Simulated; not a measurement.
Reactions of CHBr2F (`FC(Br)Br`).

Calculated with an electronic-structure code (gas phase, PBE0-D4/def2-TZVP geometries, no zero-point term in ΔE). CCSD(T)/CBS is the MP2 limit (def2-TZVPP, def2-QZVPP) plus CCSD(T) − MP2 in def2-TZVPP, frozen cores. This one scheme is used for every species, atoms too. Functionals use def2-TZVPP. Open shells (•) are unrestricted, without spin–orbit coupling. Spin–orbit coupling would lower the free atoms: a little for C, F; clearly for Br. Elements past krypton have def2 core potentials. For Br, I outer-core shells are correlated without core-valence functions, so the limit isn't a true one: a few kJ/mol of doubt a bond, and 10 to 20 or more in all where bonds break to atoms. Scalar relativity is left out up to krypton.

| reaction | MP2/CBS(def2) (kJ/mol) | revPBE-D4 (kJ/mol) | HF/CBS(def2) (kJ/mol) |
| --- | --- | --- | --- |
| `FC(Br)Br` → Br• + `F[CH]Br`• | 329 | 286 | 146 |
| `FC(Br)Br` → Br₂ + `[CH]F` | 410 | 379 | 306 |
| `FC(Br)Br` → `Br[CH]Br`• + F• | 499 | 452 | 273 |
| `FC(Br)Br` + HBr → `BrC(Br)Br` + H–F | -32 | -4 | 18 |
| `FC(Br)Br` + HI → `FC(Br)I` + HBr | -11 | -4 | 2 |
| `FC(Br)Br` + HCl → `FC(Cl)Br` + HBr | 4 | 1 | -3 |
| `FC(Br)Br` → 2 Br• + C• + F• + H• | 1560 | 1502 | 939 |
| `FC(Br)Br` + H₂ → `BrCBr` + H–F | -117 | -89 | -120 |

Problem. Give the CCSD(T)/CBS values in the same order. (Best estimate.)

Solution. Computed: 302, 371, 462, -16, -8, 2, 1488, -113 kJ/mol.

Largest T1 diagnostic: 0.018, for `[CH]F`.

Wall times of runs on species here (2 to 5 atoms): revPBE-D4/def2-TZVPP single point (14 runs), 0.1 to 3.5 s each; PBE0-D4/def2-TZVPP single point (14 runs), 0.05 to 5.5 s each; PBE0-D4/def2-TZVP relaxation (14 runs), 0.15 to 47 s each; PBE0-D4/def2-TZVP vibrational analysis (14 runs), 0.15 s to 1.9 min each. They ran on 2 to 4 threads of AMD EPYC 7R13 or Arm Neoverse V1 (where recorded). Some hosts were shared, so the times are rough. The program was a development build.
